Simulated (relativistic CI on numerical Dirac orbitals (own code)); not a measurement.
# Radial parameters of Ac63+

Method of calculation: Dirac-Coulomb-Breit CI, separate exchange-only KLI orbitals for each configuration, model QED (radiative potential, 1s self-energy scaled to tabulated hydrogen-like ionisation energies), unscaled Slater integrals (own radial code, finite nucleus).

Slater integrals F^k, G^k are unscaled and averaged over j, outside the closed core [Ne]; ζ comes from projecting the Hamiltonian with its Breit term on Σ l·s of the shell.

- 3s²3p⁶3d⁸: F^2(3d,3d) = 741440, F^4(3d,3d) = 478620, ζ(3d) = 529590 cm⁻¹; <r>(3d) = 0.1375, <r^2>(3d) = 0.02194 (bohr units).
- 3s²3p⁵3d⁹: ζ(3p) = 4.2577e+06, F^2(3p,3d) = 646130, G^1(3p,3d) = 690900, G^3(3p,3d) = 459310, ζ(3d) = 526400 cm⁻¹; <r>(3p) = 0.1516, <r^2>(3p) = 0.02676, <r>(3d) = 0.1376, <r^2>(3d) = 0.02198 (bohr units).
- 3s²3p⁴3d¹⁰: F^2(3p,3p) = 637700, ζ(3p) = 4.2566e+06 cm⁻¹; <r>(3p) = 0.1517, <r^2>(3p) = 0.02679 (bohr units).

Problem. Give the Racah parameters of the d shell in 3s²3p⁶3d⁸.

Solution. B = F²/49 − 5F⁴/441 = 9705 cm⁻¹ and C = 35F⁴/441 = 37986 cm⁻¹.

Averages of the first 10 configurations, taken without configuration mixing, which lowers the lowest level and can move excited configurations by several eV; other configurations of the list can lie among them:

| Configuration | Parity | States | Average energy above the lowest level (eV) |
| --- | --- | --- | --- |
| 3s²3p⁶3d⁸ | even | 45 | 139.6 |
| 3s²3p⁵3d⁹ | odd | 60 | 979.4 |
| 3s²3p⁴3d¹⁰ | even | 15 | 1829.7 |
| 3s3p⁶3d⁹ | even | 20 | 1830.0 |
| 3p⁶3d¹⁰ | even | 1 | 3534.3 |
| 3s3p⁵3d¹⁰ | odd | 12 | 2667.6 |
| 3s²3p⁶3d⁷4s | even | 240 | 2829.4 |
| 3s²3p⁶3d⁷4p | odd | 720 | 3152.8 |
| 3s²3p⁴3d⁹4s | even | 300 | 4496.3 |
| 3s²3p⁶3d⁷4d | even | 1200 | 3472.7 |

Timing: the run behind this took 1.5 s of wall time on one thread (processor not recorded).
